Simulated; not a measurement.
Results of a calculation; reference values are marked as such.
All-electron atom: In3+ in [Kr] 4d10. Level of theory: scalar-relativistic Kohn-Sham, LDA (Slater exchange, Perdew-Wang correlation), spin-polarised, spherical densities, point nucleus (a radial shooting solver on a logarithmic mesh with Libxc functionals).

Radial electron density D(r) = 4 pi r^2 rho(r):

```
   r/bohr * D(r) (the largest magnitude, 78.3, reaches the edge; | marks zero)
  0.00207 |   *
 0.002739 |     *
 0.003624 |        *
 0.004795 |            *
 0.006345 |                  *
 0.008395 |                         *
  0.01111 |                                 *
   0.0147 |                                        *
  0.01945 |                                           *
  0.02573 |                                          *
  0.03404 |                                      *
  0.04504 |                                      *
   0.0596 |                                            *
  0.07885 |                                                     *
   0.1043 |                                                      *
    0.138 |                                            *
   0.1827 |                                      *
   0.2417 |                                            *
   0.3198 |                                         *
   0.4231 |                        *
   0.5598 |             *
   0.7407 |              *
   0.9801 |             *
    1.297 |      *
    1.716 |  *
     2.27 |*
    3.004 *
    3.974 *
```

D(r) has 4 maxima, at r = 0.0209, 0.0918, 0.272, 0.815 bohr, and minima at 0.0409, 0.178, 0.597 bohr, inside which lie 2.00, 11.20, 29.05 electrons.

Cost: the calculation behind this took 0.3 s (wall time) on one thread (processor not recorded).
